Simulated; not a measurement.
Ionisation ladder of gadolinium, from Gd XLV to Gd LXIV. Each ion is in the ground configuration listed by NIST, and IE = E(next ion) - E(this ion), with E = 0 for the bare nucleus. All-electron calculation, Dirac Kohn-Sham, PBE, spin-unpolarised, spherical densities, finite nucleus; open shells fill j = l - 1/2 first; Fermi nuclear charge, rms radius 5.1569 fm. Program: a radial shooting solver on a logarithmic mesh with Libxc functionals.

species    configuration  E (hartree)  IE, Delta-SCF (eV)  -e(HOMO) (eV)   HOMO  IE, NIST (eV)    kind  error (eV)
Gd XLV          [Ar] 3d2   -9628.3988              3544.5         3485.9  3d3/2           3546  theory        -1.5
Gd XLVI         [Ar] 3d1   -9498.1412              3662.6         3603.3  3d3/2           3660  theory        +2.6
Gd XLVII            [Ar]   -9363.5442              3986.6         3935.0  3p3/2           3980  theory        +6.6
Gd XLVIII   [Ne] 3s2 3p5   -9217.0394              4090.1         4038.3  3p3/2           4080  theory       +10.1
Gd XLIX     [Ne] 3s2 3p4   -9066.7314              4194.1         4142.0  3p3/2           4191  theory        +3.1
Gd L        [Ne] 3s2 3p3   -8912.6026              4298.4         4246.2  3p3/2           4294  theory        +4.4
Gd LI       [Ne] 3s2 3p2   -8754.6398              4591.5         4536.7  3p1/2           4578  theory       +13.5
Gd LII      [Ne] 3s2 3p1   -8585.9055              4701.2         4646.3  3p1/2           4693  theory        +8.2
Gd LIII         [Ne] 3s2   -8413.1402              4933.4         4882.6  3s1/2           4914  theory       +19.4
Gd LIV          [Ne] 3s1   -8231.8404              5035.3         4984.2  3s1/2           5025  theory       +10.3
Gd LV               [Ne]   -8046.7957             11293.9        11152.3  2p3/2          11273  theory       +20.9
Gd LVI      [He] 2s2 2p5   -7631.7534             11578.5        11435.8  2p3/2          11552  theory       +26.5
Gd LVII     [He] 2s2 2p4   -7206.2531             11864.8        11721.4  2p3/2          11861  theory        +3.8
Gd LVIII    [He] 2s2 2p3   -6770.2300             12152.5        12008.5  2p3/2          12147  theory        +5.5
Gd LIX      [He] 2s2 2p2   -6323.6330             13223.5        13066.6  2p1/2          13183  theory       +40.5
Gd LX       [He] 2s2 2p1   -5837.6798             13537.4        13380.4  2p1/2          13521  theory       +16.4
Gd LXI          [He] 2s2   -5340.1904             13991.4        13865.6  2s1/2          13943  theory       +48.4
Gd LXII         [He] 2s1   -4826.0168             14236.4        14115.8  2s1/2        14224.6  theory       +11.9
Gd LXIII            [He]   -4302.8376               58049          57520  1s1/2        57783.9  theory      +265.1
Gd LXIV              1s1   -2169.5766               59037          58570  1s1/2        59065.5  theory       -28.4

Reference values: NIST Atomic Spectra Database (exp. = measured, semi-emp. = semi-empirical, theory = theoretical value adopted there). The ionisation energy per charge of the ion left behind rises most, in proportion, at Gd LXIII ([He]), from 229.62 to 921.41 eV. Spin polarisation and multiplet splitting are left out, so open shells lie too high by an amount that depends on their filling.

Beside tabulated values, note that spin-unpolarised runs miss the spin-polarisation part of the exchange energy of open shells.

Timing: 20 timed runs behind this took 0.02 to 0.07 s of wall time each (median 0.04 s), on one thread (processor not recorded).
